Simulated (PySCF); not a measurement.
# 4-methoxyphenol (COc1ccc(O)cc1, C7H8O2)

Geometry:
```json
{"atom": "C1", "x (Å)": "2.189", "y (Å)": "-1.801", "z (Å)": "-0.151"}
{"atom": "O2", "x (Å)": "1.733", "y (Å)": "-0.635", "z (Å)": "0.465"}
{"atom": "C3", "x (Å)": "0.479", "y (Å)": "-0.207", "z (Å)": "0.185"}
{"atom": "C4", "x (Å)": "0.065", "y (Å)": "0.969", "z (Å)": "0.828"}
{"atom": "C5", "x (Å)": "-1.200", "y (Å)": "1.488", "z (Å)": "0.607"}
{"atom": "C6", "x (Å)": "-2.089", "y (Å)": "0.846", "z (Å)": "-0.264"}
{"atom": "O7", "x (Å)": "-3.312", "y (Å)": "1.399", "z (Å)": "-0.442"}
{"atom": "C8", "x (Å)": "-1.680", "y (Å)": "-0.322", "z (Å)": "-0.903"}
{"atom": "C9", "x (Å)": "-0.405", "y (Å)": "-0.850", "z (Å)": "-0.683"}
{"atom": "H10", "x (Å)": "3.214", "y (Å)": "-1.970", "z (Å)": "0.207"}
{"atom": "H11", "x (Å)": "1.572", "y (Å)": "-2.679", "z (Å)": "0.116"}
{"atom": "H12", "x (Å)": "2.209", "y (Å)": "-1.708", "z (Å)": "-1.252"}
{"atom": "H13", "x (Å)": "0.765", "y (Å)": "1.462", "z (Å)": "1.504"}
{"atom": "H14", "x (Å)": "-1.525", "y (Å)": "2.404", "z (Å)": "1.106"}
{"atom": "H15", "x (Å)": "-3.815", "y (Å)": "0.859", "z (Å)": "-1.060"}
{"atom": "H16", "x (Å)": "-2.363", "y (Å)": "-0.837", "z (Å)": "-1.587"}
{"atom": "H17", "x (Å)": "-0.119", "y (Å)": "-1.766", "z (Å)": "-1.201"}
```

Computed, not measured: TDDFT CAM-B3LYP/aug-cc-pVDZ excited states, vertical, gas phase (PySCF). Geometry: PBE0-D3(BJ)/def2-SVP.

**Question.** Give the one- and two-photon strengths of the lowest singlets.

**Answer.** δ for parallel linear polarisation; σ at the peak of a Lorentzian of half width 0.1 eV, single beam; Ω is circular over linear.
| state | E (eV) | f | photon λ (nm) | δ (au) | σ (GM) | Ω | main |
| --- | --- | --- | --- | --- | --- | --- | --- |
| S1 | 4.69 | 0.063 | 529 | 1.55 | 0.01 | 1.47 | HOMO→LUMO+2 0.91 |
| S2 | 4.99 | 0.000 | 497 | 2.35 | 0.02 | 1.50 | HOMO→LUMO 0.85 |
| S3 | 5.40 | 0.007 | 459 | 58.6 | 0.63 | 1.50 | HOMO→LUMO+1 0.75, HOMO→LUMO+4 0.10 |
| S4 | 5.68 | 0.079 | 437 | 10.7 | 0.13 | 0.84 | HOMO→LUMO+7 0.64, HOMO−1→LUMO+2 0.17 |
| S5 | 5.72 | 0.000 | 433 | 10.9 | 0.13 | 1.50 | HOMO→LUMO+3 0.87 |
| S6 | 6.06 | 0.004 | 409 | 17.9 | 0.24 | 1.50 | HOMO→LUMO+4 0.69, HOMO→LUMO+8 0.12 |

Among these, the strongest one-photon state is S4, the strongest two-photon state S3, with a dipole change of 6.2 D (relaxed, norm of the difference vector).

Timing: the PySCF run behind this (17 atoms in its input) took 79 s of wall time on one thread of Arm Neoverse V2. The host was shared, so the time is rough.
